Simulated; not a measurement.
The numbers below are computed, except where a source is named.
Polarisability of the barium ion Ba8+, [Kr] 4d10 5s2, at imaginary frequency. Level of theory: non-relativistic Kohn-Sham, LB94 model potential, spin-polarised, spherical densities, point nucleus; relativity is left out, which matters for an element this heavy (a radial shooting solver on a logarithmic mesh with Libxc functionals). Response by self-consistent Sternheimer equations with the Hartree and adiabatic LDA kernel.

w (hartree),alpha1(iw) (bohr^3),alpha2(iw) (bohr^5)
0.00266,3.448,4.355
0.0143,3.447,4.354
0.0360,3.441,4.352
0.0697,3.421,4.347
0.118,3.371,4.332
0.186,3.265,4.299
0.280,3.065,4.231
0.413,2.729,4.096
0.605,2.253,3.838
0.892,1.706,3.380
1.35,1.204,2.665
2.12,0.8106,1.773
3.59,0.4979,0.9582
6.94,0.2288,0.4007
17.5,0.05872,0.09371

Static values: alpha1 = 3.448 bohr^3 (0.5109 angstrom^3; uncoupled 6.300), alpha2 = 4.355 bohr^5, alpha3 = 12.00 bohr^7. C6 = 8.948, C8 = 73.88, triple-dipole C9 = 20.38 atomic units. One-pole (London) frequency 4 C6 / (3 alpha1^2) = 1.004 hartree, against 4.803 for minus the highest occupied eigenvalue.

Timing: the calculation behind this needed 0.99 s (wall time) on one thread (processor not recorded).
